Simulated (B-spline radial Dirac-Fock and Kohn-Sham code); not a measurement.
These are calculated numbers from a radial B-spline solver; the model is one-electron (LDA, Dirac) transition rates at Dirac-Fock energies. Free neutral atoms.

Question: Order these holes by natural width, smallest first.
A. Mt K (1s)
B. Ba M4 (3d3/2)
C. Ba L2 (2p1/2)
D. Ru K (1s)
E. Te M5 (3d5/2)

Answer: E (0.577 eV), B (0.706 eV), C (3.28 eV), D (5.20 eV), A (180 eV).
